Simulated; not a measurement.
Consider the redistribution: `F[SiH2][AlH][GeH3]` + `CC([SiH3])=S` → `[SiH3][C](=S)[GeH3]` + `[CH3][AlH][SiH2]F`.

Computed with an electronic-structure code on PBE0-D4/def2-TZVP structures; ΔE is electronic, products minus reactants. CCSD(T)/CBS is the MP2 limit (def2-TZVPP, def2-QZVPP) plus CCSD(T) − MP2 in def2-TZVPP, frozen cores. Functionals use def2-TZVPP. For Ge outer-core shells are correlated without core-valence functions, which leaves a few kJ/mol of doubt a bond. Scalar relativity is left out up to krypton. Each species was taken in one conformer, which may not be the lowest.

```json
{"level": "r2SCAN-D4", "ΔE (kJ/mol)": "28.0"}
{"level": "MP2/def2-QZVPP", "ΔE (kJ/mol)": "12.4"}
```

Question: What does CCSD(T)/CBS give? (Estimate.)

Answer: the program gave: +19.1 kJ/mol. The listed levels differ from it by 8.9, -6.7 kJ/mol.

Largest T1 diagnostic among the species: 0.016.

In def2-TZVPP, CCSD(T) changes the Hartree–Fock value by −7.9 kJ/mol (the triples alone add −1.4 kJ/mol) and MP2 changes it by −14.3 kJ/mol.

CCSD(T)/CBS has its own doubt, a few kJ/mol and more with outer-core shells, so smaller differences from it don't rank the levels.

Wall times of runs on species here (10 atoms): PBE0-D4/def2-TZVPP single point (4 runs), 3.6 to 7 s each on 2 to 4 threads; PBE0-D4/def2-TZVP vibrational analysis (2 runs), 2.4 to 3.8 min each on 2 threads. They ran on various Arm Neoverse and Intel Xeon processors. The hosts were shared, so the times are rough. The program was a development build.
